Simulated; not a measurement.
Dispersion coefficients C6 (hartree bohr^6) between ground-configuration atoms and ions, from the Casimir-Polder integral (3/pi) of alpha_A(iw) alpha_B(iw). Calculated with a radial shooting solver on a logarithmic mesh with Libxc functionals: scalar-relativistic Kohn-Sham, PBE, spin-polarised, spherical densities, finite nucleus; open shells are filled with parallel spins first (spin-orbit coupling, left out, can overturn this in heavy ions); Fermi nuclear charge, rms radius of each element as measured or else 0.836 A^(1/3) + 0.57 fm. Response by self-consistent Sternheimer equations with the Hartree and adiabatic LDA kernel, the relativistic mass of each level held fixed and spin-orbit coupling left out. For heavy and open-shell atoms this level of theory can miss by tens of per cent.

\begin{tabular}{lrrrrr}
C6 & Sb+ & Al & P & Zr2+ & Hs3+ \\ \hline
Sb+ & 206.6 &  &  &  &  \\
Al & 319.0 & 584.2 &  &  &  \\
P & 204.2 & 330.2 & 205.3 &  &  \\
Zr2+ & 112.7 & 166.3 & 109.4 & 62.88 &  \\
Hs3+ & 137.6 & 190.7 & 131.0 & 78.19 & 99.38 \\
\end{tabular}

Static polarisabilities (bohr^3): Sb+ ([Kr] 4d10 5s2 5p2) 25.14, Al ([Ne] 3s2 3p1) 66.70, P ([Ne] 3s2 3p3) 27.79, Zr2+ ([Kr] 4d2) 12.86, Hs3+ ([Rn] 5f14 6d4 7s1) 12.93. The combination rule 2 Ca Cb / ((alpha_b/alpha_a) Ca + (alpha_a/alpha_b) Cb) gives 167.4 for Al-Zr2+, against 166.3 from the integral.

Timing: 5 timed runs behind this took 0.7 to 3.5 s of wall time each (median 1.6 s), on one thread (processor not recorded).
